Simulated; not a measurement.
Values are calculated unless marked as measured or tabulated.
All-electron atom: the astatine ion At3+ in [Hg] 6p2. Code: a radial shooting solver on a logarithmic mesh with Libxc functionals. Model: scalar-relativistic Kohn-Sham, MS2 meta-GGA, spin-polarised, spherical densities, finite nucleus; open shells are filled with parallel spins first (spin-orbit coupling, left out, can overturn this in heavy ions); meta-GGA in the generalised Kohn-Sham scheme; Fermi nuclear charge, rms radius 5.5391 fm. Some entries of the table are withheld. Estimate them.

| orbital | occ. | eigenvalue (hartree) | <r> (bohr) | <1/r> (bohr^-1) |
|---|---|---|---|---|
| 1s up | 1 | -3526.083 | 0.01528 | 107.2 |
| 1s down | 1 | -3526.081 | 0.01528 | 107.2 |
| 2s up | 1 | -640.6021 | 0.06428 | 25.23 |
| 2s down | 1 | -640.6017 | 0.06428 | 25.23 |
| 2p up | 3 | -544.9206 | 0.05883 | 21.86 |
| 2p down | 3 | -544.9194 | 0.05883 | 21.86 |
| 3s up | 1 | -157.3466 | 0.1658 | 9.344 |
| 3s down | 1 | -157.3452 | 0.1658 | 9.344 |
| 3p up | 3 | -130.1284 | 0.1684 | 8.374 |
| 3p down | 3 | -130.1268 | 0.1684 | 8.374 |
| 3d up | 5 | -103.6271 | 0.1529 | 7.831 |
| 3d down | 5 | -103.6257 | 0.1529 | 7.831 |
| 4s up | 1 | -38.04465 | 0.3630 | 4.037 |
| 4s down | 1 | -38.04326 | 0.3630 | 4.037 |
| 4p up | 3 | -29.11188 | 0.3880 | 3.613 |
| 4p down | 3 | -29.11052 | 0.3880 | 3.613 |
| 4d up | 5 | -19.14523 | 0.4062 | 3.256 |
| 4d down | 5 | -19.14329 | 0.4061 | 3.256 |
| 4f up | 7 | -8.27563 | 0.4178 | 2.882 |
| 4f down | 7 | -8.27277 | 0.4177 | 2.883 |
| 5s up | 1 | -7.98876 | 0.7900 | 1.732 |
| 5s down | 1 | -7.98793 | 0.7906 | 1.731 |
| 5p down | 3 | -5.43274 | 0.8945 | (1) |
| 5p up | 3 | -5.43201 | 0.8948 | (2) |
| 5d up | 5 | -2.57066 | 1.116 | 1.174 |
| 5d down | 5 | -2.56119 | 1.108 | 1.181 |
| 6s up | 1 | -1.76227 | 1.864 | 0.6894 |
| 6s down | 1 | -1.69383 | 1.847 | 0.6991 |
| 6p up | 2 | -1.21982 | 2.249 | 0.5619 |
| 6p down | 0 | -1.14311 | 2.256 | 0.5620 |

Answer. 
(1) 5p down <1/r> (bohr^-1): 1.494
(2) 5p up <1/r> (bohr^-1): 1.495

The calculation behind this took 0.29 s of wall time on one thread (processor not recorded).
